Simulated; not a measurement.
Method: the program with r2SCAN-D4/def2-SVP. No frequencies were computed at this level; a stability line speaks of the orbitals, not of the geometry.

Input:
```yaml
crystal:
  periodic: [false, false, false]
  atoms:
    - { symbol: Ag, position_ang: [-0.022904, 0.023027, -0.037263] }
    - { symbol: N, position_ang: [1.036623, -1.042149, 1.686463] }
    - { symbol: H, position_ang: [2.014907, -1.208437, 1.479274] }
    - { symbol: H, position_ang: [0.615689, -1.942561, 1.885684] }
    - { symbol: H, position_ang: [0.999982, -0.498932, 2.541559] }
    - { symbol: H, position_ang: [-0.739846, 0.74379, -1.203641] }
basis:
  gaussian: { orbitals: def2-svp }
hamiltonian:
  xc: r2scan
  dispersion: d4
relax:
  max_steps: 150
```

Output:

```
WARN dft: RAYON_NUM_THREADS=2 ignored (pool sized by the plan → 2); use --threads N
Functional definition: r2SCAN
686 factors; their error is unknown
mean field evaluation 1: about -5547.6321 eV, gradient 5.3e1 eV
mean field evaluation 2: about -5539.2771 eV, gradient 8.2e1 eV
mean field evaluation 4: about -5553.5727 eV, gradient 3.1e0 eV
mean field evaluation 8: about -5553.5935 eV, gradient 3.8e-2 eV
mean field evaluation 16: about -5553.5708 eV, gradient 5.5e-5 eV
mean field -5553.57082903 eV, -204.0899636212 hartree, gradient 5.5e-5 eV, S^2 0.000000; 0 other end points of the search recorded, 0 dependent functions left out
reference -5553.57084521 eV, -204.0899642159 hartree; 15, 15 occupied and 50, 50 virtual orbitals, 686 factors
relax step   1: F+E_penalty+E_count = -5553.58795369 eV  Δ(F+E_penalty+E_count) = +0.000e0 eV  max|allowed force component| = 8.557e-1 eV/Å  Δτ_max = 0.0000 Å  (28 SCF iters, accepted)
these checks for a lower state are left out or cut short: starts, cluster_reference, orbital_swaps, neighbouring_geometries, increment
686 factors; their error is unknown
mean field -5553.60663741 eV, -204.0912795552 hartree, gradient 1.1e-5 eV, S^2 0.000000; 0 other end points of the search recorded, 0 dependent functions left out
reference -5553.60665379 eV, -204.0912801569 hartree; 15, 15 occupied and 50, 50 virtual orbitals, 686 factors
relax step   2: F+E_penalty+E_count = -5553.62383878 eV  Δ(F+E_penalty+E_count) = -3.589e-2 eV  max|allowed force component| = 1.756e-1 eV/Å  Δτ_max = 0.0470 Å  (28 SCF iters, accepted)
these checks for a lower state are left out or cut short: starts, cluster_reference, orbital_swaps, neighbouring_geometries, increment
686 factors; their error is unknown
mean field evaluation 32: about -5553.6084 eV, gradient 2.6e-5 eV
mean field -5553.60841390 eV, -204.0913448400 hartree, gradient 2.6e-5 eV, S^2 0.000000; 0 other end points of the search recorded, 0 dependent functions left out
reference -5553.60843031 eV, -204.0913454430 hartree; 15, 15 occupied and 50, 50 virtual orbitals, 686 factors
relax step   3: F+E_penalty+E_count = -5553.62562644 eV  Δ(F+E_penalty+E_count) = -1.788e-3 eV  max|allowed force component| = 3.877e-2 eV/Å  Δτ_max = 0.0088 Å  (28 SCF iters, accepted)
these checks for a lower state are left out or cut short: starts, cluster_reference, orbital_swaps, neighbouring_geometries, increment
686 factors; their error is unknown
mean field -5553.60849582 eV, -204.0913478502 hartree, gradient 1.3e-5 eV, S^2 0.000000; 0 other end points of the search recorded, 0 dependent functions left out
reference -5553.60851222 eV, -204.0913484531 hartree; 15, 15 occupied and 50, 50 virtual orbitals, 686 factors
relax step   4: F+E_penalty+E_count = -5553.62570739 eV  Δ(F+E_penalty+E_count) = -8.095e-5 eV  max|allowed force component| = 1.564e-2 eV/Å  Δτ_max = 0.0014 Å  (23 SCF iters, accepted)
these checks for a lower state are left out or cut short: starts, cluster_reference, orbital_swaps, neighbouring_geometries, increment
686 factors; their error is unknown
mean field -5553.60851752 eV, -204.0913486477 hartree, gradient 1.0e-5 eV, S^2 0.000000; 0 other end points of the search recorded, 0 dependent functions left out
reference -5553.60853391 eV, -204.0913492503 hartree; 15, 15 occupied and 50, 50 virtual orbitals, 686 factors
relax step   5: F+E_penalty+E_count = -5553.62572988 eV  Δ(F+E_penalty+E_count) = -2.249e-5 eV  max|allowed force component| = 3.140e-4 eV/Å  Δτ_max = 0.0010 Å  (23 SCF iters, accepted)
686 factors; their error is unknown
mean field evaluation 64: about -5553.6085 eV, gradient 5.2e-5 eV
mean field -5553.60851752 eV, -204.0913486477 hartree, gradient 1.0e-5 eV, S^2 0.000000; 1 other end points of the search recorded, 0 dependent functions left out
reference -5553.60853391 eV, -204.0913492503 hartree; 15, 15 occupied and 50, 50 virtual orbitals, 686 factors
Total energy: -5553.62574628 eV, -204.0919817930 hartree
Atom 0 at     0.002033    -0.002049     0.003319 Å, force    -0.000011     0.000022    -0.000043 eV/Å
Atom 1 at     1.026756    -1.032237     1.670427 Å, force     0.000159    -0.000161     0.000262 eV/Å
Atom 2 at     2.013558    -1.203032     1.468168 Å, force    -0.000135    -0.000017     0.000117 eV/Å
Atom 3 at     0.607424    -1.940810     1.876615 Å, force     0.000128     0.000111     0.000048 eV/Å
Atom 4 at     0.993621    -0.490026     2.535740 Å, force     0.000059    -0.000151    -0.000071 eV/Å
Atom 5 at    -0.738942     0.742891    -1.202193 Å, force    -0.000200     0.000196    -0.000314 eV/Å
Dipole moment:     0.662210    -0.665740     1.077336 e Å
```

Cost: about 9 core-seconds (a rough figure).
